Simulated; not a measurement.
The gradient vanishes at this geometry of Ga2H3N.

```xyz
6

Ga     0.7855     0.0761     0.0707
Ga    -1.6434     0.0141    -0.0788
N      2.4537    -0.3627    -0.0077
H     -2.4544     1.2941     0.3482
H     -2.3511    -1.2942    -0.5975
H      3.2098     0.2726     0.2652
```
Charge 0, spin multiplicity 1.

Question: A frequency calculation with PBE/def2-TZVP, restricted follows. What does it show?

Answer: Minimum. Modes (cm⁻¹): 99, 102, 220, 324, 370, 525, 566, 702, 837, 1905, 1928, 3453. Another start of this set ends 41.3 kcal/mol lower at this level ([Ga][NH][GaH2]; Cs).
